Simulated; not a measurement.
Someone proposes this structure and relaxes it. [Al(Me)(OiPr)]+, reference geometry (rough xTB geometry).

```xyz
16

Al    -0.1934     0.7513     1.5922
C     -0.0613     1.3618     3.4550
H     -0.3639     0.5433     4.1192
H     -0.7218     2.2239     3.6078
H      0.9755     1.6482     3.6689
O     -0.3393     0.2732     0.0673
C     -0.3877    -0.2436    -1.2900
C     -0.4463    -1.7562    -1.2116
C      0.8322     0.2645    -2.0322
H     -1.3039     0.1567    -1.7325
H      0.4723    -2.1467    -0.7764
H     -0.5662    -2.1722    -2.2088
H     -1.2910    -2.0717    -0.6016
H      0.8841     1.3505    -1.9790
H      1.7391    -0.1555    -1.6012
H      0.7715    -0.0273    -3.0772
```
Charge +1, spin multiplicity 1.

Method: PBE/def2-TZVP, restricted.

After 9 energy evaluations the energy has fallen by 0.95 kcal/mol and the intended bonds are there, in a shape that is linear. The end point (C1): very flat minimum (lowest mode 3i cm⁻¹; its symmetry is not resolved).

Final distances Al1–C2 1.920 Å, Al1–O6 1.614 Å; angles at Al1 178°.

Bonds are judged by distance (1.2 times the sum of covalent radii, 1.32 for bridging hydrogen, 1.5 where pieces are held stiffly; atoms across a flat four-ring of two O, N, S or halogen bridges, and doubly bridged s-block atoms, are not joined).

The first relaxation and Hessian took roughly 11 core-minutes.
